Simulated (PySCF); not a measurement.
Several molecules and their computed UV-vis stick spectra, shuffled. Computed, not measured: PySCF, TDDFT B3LYP/def2-SVPD, vertical, gas phase, core orbitals frozen in the response. Geometries: PBE0-D3(BJ)/def2-SVP; one conformer of each isolated species. Triplets are in the Tamm–Dancoff approximation. Atoms past krypton carry core potentials; spin–orbit coupling is left out.

A. `c1(ccc(cc1)[SiH2]N(C)C)[SiH3]`
B. `C[C](=O)[W+]1234(<-[C-]#[O+])(<-[C-]#[O+])(<-[C-]#[O+])<-[cH]5[cH]->1[cH]->2[cH-]->3[cH]->45`
C. `C=C[Si](C=C)(C=C)N=C=O`

Lowest singlet levels (six at most, fewer where fewer were computed) with oscillator strengths:

1. 5.70 eV (f 0.000); 5.87 eV (f 0.001); 5.89 eV (f 0.000); 6.20 eV (f 0.264); 6.21 eV (f 0.261); 6.28 eV (f 0.017); T1 4.18 eV
2. 3.51 eV (f 0.001); 3.66 eV (f 0.002); 3.69 eV (f 0.002); 3.71 eV (f 0.006); 3.80 eV (f 0.001); 3.96 eV (f 0.045); T1 3.04 eV
3. 4.21 eV (f 0.002); 4.75 eV (f 0.000); 5.07 eV (f 0.007); 5.53 eV (f 0.193); 5.58 eV (f 0.085); 5.91 eV (f 0.021); T1 3.91 eV

Task: Match each spectrum to its molecule.

Result: 1 = C, 2 = B, 3 = A.
- A: S1 at 4.21 eV, HOMO→LUMO (99%); Löwdin shares by element: HOMO nitrogen 54%, carbon 17% or more, silicon 7% or more (atoms not listed hold the other 22%); LUMO carbon 59% or more (atoms not listed hold the other 41%); HOMO -6.18 and LUMO -1.25 eV.
- B: S1 at 3.51 eV, HOMO→LUMO+1 (63%), HOMO→LUMO+2 (19%); for S1 the Löwdin share of tungsten is 15% in HOMO and at most 16% in LUMO+1; HOMO -6.24 and LUMO -1.77 eV.
- C: S1 at 5.70 eV, HOMO-2→LUMO (51%), HOMO-1→LUMO+1 (43%); Löwdin shares by element: HOMO carbon 62% or more (atoms not listed hold the other 38%); LUMO (one of a set within 0.03 eV) carbon 74% or more (atoms not listed hold the other 26%); HOMO -7.62 and LUMO -1.08 eV.

Timing: 3 timed runs behind this (TDDFT B3LYP/def2-SVPD; inputs of 19 to 26 atoms) took 98 s to 3.4 min of wall time each, on 2 threads of AMD EPYC 9R45 or Intel Xeon at 2.6 GHz. The hosts were shared with other jobs, which can slow a run.
